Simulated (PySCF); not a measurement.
Compound: C7H8FOP.
Z-matrix (Å and degrees, GFN2-xTB geometry), rows numbered from 1:
```
C 
P   1  1.8267
O   2  1.4626  1  113.97
C   2  1.8117  1  106.51  3   127.28
C   4  1.3873  2  117.81  1  -116.07
C   5  1.3830  4  120.23  2   179.17
C   6  1.3840  5  118.34  4    -0.12
F   7  1.3463  6  119.03  5  -179.71
C   7  1.3858  6  122.35  5     0.39
C   9  1.3812  7  118.64  6    -0.28
H   1  1.0898  2  107.52  3   -58.46
H   1  1.0852  2  112.52  3  -179.73
H   1  1.0889  2  107.84  3    58.53
H   2  1.3967  1  103.41  3  -124.56
H   5  1.0803  4  118.50  2    -1.29
H   6  1.0785  5  121.82  4   179.84
H   9  1.0787  7  119.65  6   179.62
H  10  1.0803  4  119.84  2     1.31
```

Probes without a nucleus sit at each ring's centroid and 1 Å off its mean plane on both sides; NICS is minus the shielding there, NICSzz its component along the normal. Level: GIAO PBE0/pcSseg-1 (PySCF, non-relativistic, gas phase) on the GFN2-xTB geometry, one conformer.

Ring bond lengths (Å), with Mayer bond orders in brackets: C4–C5 1.387 (1.45), C5–C6 1.383 (1.41), C6–C7 1.384 (1.43), C7–C9 1.386 (1.42), C9–C10 1.381 (1.44), C10–C4 1.389 (1.37).

Q: What do the NICS probes read (ppm)?

A: 
| ring | type | NICS(0) | NICS(1), two faces | NICS(1)zz, two faces | rms pucker (Å) | centre to ring atoms, mean (Å) |
| --- | --- | --- | --- | --- | --- | --- |
| C4–C5–C6–C7–C9–C10 | 6-membered carbocycle; formal bonds all aromatic | -10.0 | -11.4 / -11.4 | -27.6 / -28.0 | 0.00 | 1.38 |

Q: What can be read from them?

A: 
- C4–C5–C6–C7–C9–C10: mean NICS(1)zz -27.8 ppm, shielded. For a flat ring without four-coordinate atoms the NICS criterion counts such a value as aromatic.

Q: What does the geometric index give? Use HOMA with the parameters of Krygowski (1993).

A: 
- C4–C5–C6–C7–C9–C10: HOMA 1.00 = 1 − EN − GEO, with mean bond length 1.385 Å, EN = α(Ropt − mean)² = 0.002 and GEO = α × variance = 0.002. The geometric and the magnetic index point the same way.

Q: At the second NICS(1) probe listed for ring C4–C5–C6–C7–C9–C10, 1 Å off the ring, what do the in-plane components average?

A: The isotropic value is a third of the trace: (3 × -11.4 − (-28.0))/2 = -3.1 ppm.

Q: How shielded are the nuclei of the rings and their hydrogens (means over atoms taken as equivalent)?

A: 
```
   atoms                  environment  σ isotropic (ppm)  principal values of the symmetric part, first atom (ppm)
      C4  substituted aromatic carbon               51.8                                        -34.5, 20.8, 168.9
 C5 (×2)           aromatic CH carbon               49.4                                        -65.5, 19.0, 185.3
 C6 (×2)           aromatic CH carbon               65.4                                        -21.3, 46.2, 169.3
      C7          aromatic C–F carbon               11.6                                         -76.0, 26.9, 83.8
H15 (×2)            aromatic hydrogen              23.79                                          18.9, 22.3, 28.7
H16 (×2)            aromatic hydrogen              24.25                                          20.4, 24.8, 27.2
```

Run time: the PBE0/pcSseg-1 NMR shielding run behind this (18 atoms in its input) took 1.9 min of wall time on one thread (processor not recorded).
